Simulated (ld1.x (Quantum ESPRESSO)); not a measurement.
**Po (Z = 84): one change to an ultrasoft potential, before and after**

Po, ultrasoft, made with ld1.x (Quantum ESPRESSO) 7.5 (PBE, scalar-relativistic). Core [Kr] 4d10 4f14 5s2, reference 5p6 5d10 6s2 6p4. Waves: 6s (bound): rcut 1.35, rcutus 1.85 bohr; 6s channel at -0.6 Ry: rcut 1.35, rcutus 1.85 bohr; 5p (bound): rcut 1.20, rcutus 1.35 bohr; 6p (bound): rcut 1.20, rcutus 1.35 bohr; 5d (bound): rcut 0.95, rcutus 1.05 bohr; 5d channel at -1.85 Ry: rcut 0.95, rcutus 1.05 bohr. Local part: all-electron potential smoothed inside 0.95 bohr (lloc = -1). Core correction: none. Augmentation charge: PSQ, radius 0.75 bohr.

Change: local potential all-electron potential smoothed inside 1.65 bohr (lloc = -1).

Cutoffs: the cutoffs (Ry, on a coarse ladder) from which the occupation-weighted sum of valence levels, in a spherical-Bessel basis at the reference potential, stays within 10 and 1 mRy of its value at 400 Ry; they do not see the model core or the augmentation charge, which bear on the density cutoff. Errors are all-electron minus pseudo energies relative to the spin-unpolarised reference configuration.

**Question.** Predict the effect on cutoff, ghosts and configuration errors.

**Answer.** The potential gets neither clearly harder nor softer (100 Ry and 200 Ry → 100 Ry and 200 Ry); both files keep a bound ghost (s); of the 7 tests that both files solve, the error grows in 3 and shrinks in 0 by more than 15 % and 0.3 meV (median size 27.1 → 45.0 meV); the range in which the d phases agree widens (upper end 3.7 → at the end of the scan).

| quantity | base | changed |
| --- | --- | --- |
| cutoff, loose | 100 Ry | 100 Ry |
| cutoff, tight | 200 Ry | 200 Ry |
| loose cutoff by channel (10 mRy a level) | s 10 Ry, p 55 Ry, d 70 Ry | s 8 Ry, p 55 Ry, d 70 Ry |
| bound ghosts | s | s |
| error for 5p6 5d10 6s2 6p3, meV [ΔE 9.21 eV] | +15 | +18 |
| error for 5p6 5d10 6s2 6p2, meV [ΔE 26.20 eV] | +41 | +45 |
| error for 5p6 5d10 6s2 6p1, meV [ΔE 51.71 eV] | +70 | +70 |
| error for 5p6 5d9 6s2 6p5, meV [ΔE 29.35 eV] | -20 | -17 |
| error for 5p6 5d10 6s2 6p0, meV [ΔE 86.31 eV] | +77 | +70 |
| error for 5p5 5d10 6s2 6p4, meV [ΔE 113.78 eV] | -27 | -57 |
| error for 5p6 5d10 6s2 6p3.5, meV [ΔE 3.69 eV] | +6.3 | +7.4 |
| s: phases at 1.99 bohr within 0.05 rad from the reference energy up to (Ry; the scan ends near 5) | to the end of the scan | to the end of the scan |
| p: phases at 1.99 bohr within 0.05 rad from the reference energy up to (Ry; the scan ends near 5) | to the end of the scan | to the end of the scan |
| d: phases at 1.99 bohr within 0.05 rad from the reference energy up to (Ry; the scan ends near 5) | 3.7 | to the end of the scan |
| lowest overlap eigenvalue by channel | s 0.14, p 0.04, d 0.73 | s 0.38, p 0.16, d 0.80 |

 A true bound ghost makes a file unfit for plane-wave use even where its test errors are small: the radial tests pick states by their node count and pass the ghost by.

The phases are scanned on a grid, which can step over a narrow ghost, so a range of agreement may be shorter than given.

Timing: two timed runs behind this took 2.4 s of wall time each, on one thread (processor not recorded).
